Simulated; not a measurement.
Family: H-ended Si [110] rods of face-fused adamantane cages. All species are isolated molecules in the gas phase. Each species was relaxed from one start; no search for lower structures was made at this level. All members: neutral, multiplicity 1. Level: PBE0-D3(BJ)/def2-SVP // PBE-D3(BJ)/def2-SVP.  The removal energy is E(N − 1 electrons) − E(N electrons) at the parent's geometry; ε(HOMO) is measured against the vacuum level.

```tsv
species	−ε(HOMO) (eV)	vertical ionisation energy (Delta-SCF) (eV)
Si30H36 rod of 6 cages	6.63	7.50
Si22H28 rod of 4 cages	6.91	7.89
Si18H24 rod of 3 cages	7.13	8.18
Si14H20 rod of 2 cages	7.34	8.49
Si10H16 rod of 1 cage	7.86	withheld
```

**Question.** Fit vertical ionisation energy (Delta-SCF) = a + b·x to the 4 complete rows by least squares, with x = −ε(HOMO) in eV. Give a, b and the rms residual, and predict the withheld value.

**Answer.** Means of the 4 rows: x̄ = 7.0025, ȳ = 8.015 eV. Σ(x − x̄)² = 0.27747 and Σ(x − x̄)(y − ȳ) = 0.38475, so b = 1.387 and a = ȳ − b·x̄ = -1.697 eV. The rms residual is 0.007 eV. At x = 7.86 the line gives 9.20 eV, outside the range of the fitted rows. The run for Si10H16 rod of 1 cage gave 9.14 eV, so the line is off by 0.06 eV, more than twice the rms residual.

Codes: unnamed code.
